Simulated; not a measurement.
The californium ion Cf65+, configuration [Ar] 3d10 4s2 4p3.

All-electron calculation, Dirac Kohn-Sham, PBE, spin-unpolarised, spherical densities, point nucleus; open shells fill j = l - 1/2 first. Program: a radial shooting solver on a logarithmic mesh with Libxc functionals.

Energy parts (hartree):
| part | energy |
|---|---|
| total | -29412.3864 |
| kinetic | 38534.6238 |
| electron-nucleus | -72240.1478 |
| Hartree | 4667.6931 |
| exchange-correlation | -374.5555 |

Orbitals (lengths in bohr, moments of r in powers of bohr):
\begin{tabular}{lrrrr}
orbital & occ. & eigenvalue (hartree) & <r^4> & small-component weight \\ \hline
1s1/2 & 2 & -5129.524 & 1.380e-07 & 1.49e-01 \\
2s1/2 & 2 & -1102.522 & 0.00001797 & 3.56e-02 \\
2p1/2 & 2 & -1070.411 & 0.00001008 & 3.56e-02 \\
2p3/2 & 4 & -875.9538 & 0.00002128 & 2.93e-02 \\
3s1/2 & 2 & -388.0237 & 0.0005972 & 1.27e-02 \\
3p1/2 & 2 & -374.0456 & 0.0004971 & 1.26e-02 \\
3p3/2 & 4 & -326.6768 & 0.0008301 & 1.08e-02 \\
3d3/2 & 4 & -306.2056 & 0.0005035 & 1.07e-02 \\
3d5/2 & 6 & -296.8187 & 0.0005797 & 1.02e-02 \\
4s1/2 & 2 & -189.5269 & 0.008255 & 5.83e-03 \\
4p1/2 & 2 & -183.3330 & 0.007853 & 5.74e-03 \\
4p3/2 & 1 & -166.8095 & 0.01141 & 5.16e-03 \\
4d3/2 & 0 & -157.9280 & 0.009803 & 4.98e-03 \\
4d5/2 & 0 & -154.5880 & 0.01076 & 4.84e-03 \\
5s1/2 & 0 & -112.0687 & 0.06192 & 3.32e-03 \\
\end{tabular}

The highest occupied level is 4p3/2 at -4539.1 eV. The density falls to 0.001 e/bohr^3 at r = 0.70 bohr. For comparison, the ionisation energy in NIST's Atomic Spectra Database is 4570 eV (theoretical). In exact Kohn-Sham theory the highest level is minus the ionisation energy, but local and semilocal functionals leave it too shallow, through self-interaction and a potential that decays too fast; potentials with the right tail come closer.

Beside tabulated values, note that spin-unpolarised runs miss the spin-polarisation part of the exchange energy of open shells.

Cost: the calculation behind this took 0.14 s (wall time) on one thread (processor not recorded).
